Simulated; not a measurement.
The numbers below are computed, except where a source is named.
All-electron atom: Au in [Xe] 4f14 5d10 6s1. Level of theory: scalar-relativistic Kohn-Sham, PBEsol, spin-polarised, spherical densities, point nucleus; open shells are filled with parallel spins first (spin-orbit coupling, left out, can overturn this in heavy ions) (a radial shooting solver on a logarithmic mesh with Libxc functionals).

X-ray form factor f0, the Fourier transform of the density (f0(0) = 79):

| sin(theta)/lambda (1/angstrom) | f0 (electrons) |
|---|---|
| 0.05 | 77.935 |
| 0.1 | 75.118 |
| 0.15 | 71.328 |
| 0.2 | 67.221 |
| 0.25 | 63.169 |
| 0.3 | 59.344 |
| 0.4 | 52.567 |
| 0.5 | 46.913 |
| 0.6 | 42.169 |
| 0.8 | 34.518 |
| 1 | 28.482 |
| 1.25 | 22.775 |
| 1.5 | 18.910 |
| 2 | 14.702 |

Cost: the calculation behind this took 0.42 s (wall time) on one thread (processor not recorded).
